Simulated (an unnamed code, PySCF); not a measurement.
Gas-phase reaction R1 → P1 + P2, each structure at its B3LYP-D3(BJ)/def2-TZVP stationary point, reached from a drawn start (curvature not checked).
R1, CH6GeO3 (SMILES [CH3][Ge]([OH])([OH])[OH]) (charge 0, multiplicity 1):
```xyz
11

O     -0.609    -1.309     1.233
Ge    -0.264    -0.038     0.029
O     -1.018    -0.537    -1.509
O     -1.085     1.451     0.570
C      1.637     0.239    -0.176
H     -1.250    -1.009     1.887
H     -1.553    -1.330    -1.398
H     -1.839     1.660     0.008
H      2.032     0.718     0.718
H      2.130    -0.720    -0.322
H      1.820     0.876    -1.040
```
P1: CH3 (SMILES [CH3]), charge 0, multiplicity 2.
P2: GeH3O3 (SMILES [OH][Ge]([OH])[OH]), charge 0, multiplicity 2.

```
level                        reaction energy (kcal/mol)  minus CCSD(T)/cc-pVTZ  cost
---------------------------  --------------------------  ---------------------  ----
HF/cc-pVDZ                                        66.21                 -21.38     -
HF/cc-pVTZ                                        65.39                 -22.21     -
HF/cc-pVQZ                                        64.82                 -22.78     -
SVWN5/def2-TZVPP                                  96.87                   9.28  ×0.7
PBE/def2-TZVPP                                    80.64                  -6.96    ×1
PBE-D4/def2-TZVPP                                 82.38                  -5.22    ×1
BLYP/def2-TZVPP                                   73.83                 -13.77    ×1
BLYP-D3(BJ)/def2-TZVPP                            77.14                 -10.46    ×1
BLYP-D4/def2-TZVPP                                77.42                 -10.17    ×1
revPBE/def2-TZVPP                                 75.24                 -12.36    ×1
revPBE-D3(BJ)/def2-TZVPP                          78.77                  -8.83    ×1
revPBE-D4/def2-TZVPP                              79.58                  -8.02    ×1
r2SCAN/def2-TZVPP                                 79.62                  -7.97    ×2
r2SCAN-D3(BJ)/def2-TZVPP                          80.14                  -7.45    ×2
r2SCAN-D4/def2-TZVPP                              80.11                  -7.49    ×2
B97M-V/def2-TZVPP                                 84.82                  -2.78    ×3
B3LYP/def2-TZVPP                                  78.72                  -8.87    ×1
B3LYP-D3(BJ)/def2-TZVPP                           81.47                  -6.12    ×1
B3LYP-D4/def2-TZVPP                               81.47                  -6.13    ×1
PBE0-D3(BJ)/def2-TZVPP                            85.09                  -2.51    ×2
PBE0-D4/def2-TZVPP                                85.14                  -2.45    ×2
BHLYP-D3(BJ)/def2-TZVPP                           83.72                  -3.88    ×2
BHLYP-D4/def2-TZVPP                               83.62                  -3.97    ×2
M06-2X/def2-TZVPP                                 87.50                  -0.09     -
CAM-B3LYP/def2-TZVPP                              83.04                  -4.56    ×2
CAM-B3LYP-D3(BJ)/def2-TZVPP                       84.43                  -3.17    ×2
CAM-B3LYP-D4/def2-TZVPP                           84.58                  -3.01    ×2
wB97X-V/def2-TZVPP                                89.24                   1.64    ×3
wB97M-V/def2-TZVPP                                87.46                  -0.14    ×4
B2PLYP/def2-TZVPP                                 83.06                  -4.53    ×2
B2PLYP-D4/def2-TZVPP                              84.30                  -3.30    ×2
MP2/cc-pVDZ                                       87.69                   0.09     -
MP2/cc-pVTZ                                       90.22                   2.62     -
MP2/cc-pVQZ                                       90.95                   3.35    ×2
SCS-MP2/cc-pVDZ                                   86.80                  -0.80     -
SCS-MP2/cc-pVTZ                                   89.53                   1.93     -
SCS-MP2/cc-pVQZ                                   90.49                   2.90     -
CCSD/cc-pVTZ                                      86.18                  -1.41     -
CCSD(T)/cc-pVDZ                                   84.76                  -2.84    ×3
CCSD(T)/cc-pVTZ                                   87.60                   0.00  ×60*
```

 The comparison column counts from a level with limits of its own.

P less R. No zero-point or thermal terms; singlets are restricted closed shells; open shells are unrestricted; no spin–orbit coupling. One arrangement of each flexible species, with no search for the lowest.

Cores are frozen in the correlated methods. In cc and def2 sets filled d and f shells under p-block atoms count as core.

Programs: unnamed code (Gaussian basis) for Hartree–Fock, density functionals and correlated methods; PySCF for M06-2X and the D3/D4 terms. No computed number here is a measurement.

Costs are rough ratios of core time to PBE/def2-TZVPP (about 12 s over the structures, on one shared machine); a dash marks a level with no comparable run of its own. A star marks coupled-cluster runs past 200 virtual orbitals, where the program's memory plan changes under this machine's limit, so their costs aren't comparable with smaller runs.

The unnamed code is a program for electronic structure.
